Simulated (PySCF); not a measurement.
B(F)(Cl)(OEt) (C2H5BClFO), SMILES CCOB(F)Cl. Atoms are numbered in the order given.

```xyz
11

B      0.3048    -0.4217     0.7339
F      0.8179    -1.3341     1.5572
Cl     1.2549     1.0517     0.4197
O     -0.9015    -0.6544     0.1866
C     -1.5472     0.2160    -0.7523
C     -1.1211    -0.1024    -2.1755
H     -2.6363     0.0557    -0.6183
H     -1.3202     1.2739    -0.4997
H     -1.3178    -1.1655    -2.4183
H     -1.6823     0.5283    -2.8939
H     -0.0399     0.0975    -2.3150
```

Coordinates come from a PBE-D3(BJ)/def2-SVP optimisation. The structure was generated by enumeration, and PubChem lists no compound with its InChIKey, so it may never have been made. One conformer was computed; it need not be the lowest.

Two levels are set side by side: PBE/pcSseg-1 (PySCF) and PBE0/pcSseg-1 (PySCF). GIAO shifts against BF3 (¹¹B), CFCl3 (¹⁹F), H2O (¹⁷O), HCl (³⁵Cl), TMS (¹H), TMS (¹³C) at the same level; non-relativistic, no solvent, atoms listed together averaged. Without spin–orbit terms, shifts of atoms bonded to Cl or Br come out too high at both levels. Differences are taken from unrounded values.

```tsv
quantity	PBE0
δ(¹¹B) of B1 (ppm)	11.6
δ(¹⁹F) of F2 (ppm)	-83.7
δ(³⁵Cl) of Cl3 (ppm)	63.6
δ(¹⁷O) of O4 (ppm)	159.5
δ(¹³C) of C5 (ppm)	69.4
δ(¹³C) of C6 (ppm)	21.8
```

Q: What does PBE give, and how far is it from PBE0? (An estimate is asked for; the answer gives what the named calculation found.)

A: 
| quantity | PBE | PBE minus PBE0 |
|---|---|---|
| δ(¹¹B) of B1 (ppm) | 11.0 | -0.6 |
| δ(¹⁹F) of F2 (ppm) | -97.9 | -14.2 |
| δ(³⁵Cl) of Cl3 (ppm) | 76.1 | 12.4 |
| δ(¹⁷O) of O4 (ppm) | 175.9 | 16.4 |
| δ(¹³C) of C5 (ppm) | 72.1 | 2.7 |
| δ(¹³C) of C6 (ppm) | 22.1 | 0.3 |

Rough cost on one machine, each run with all the roots and properties that it gave: PBE0 against PBE within a factor of 2.
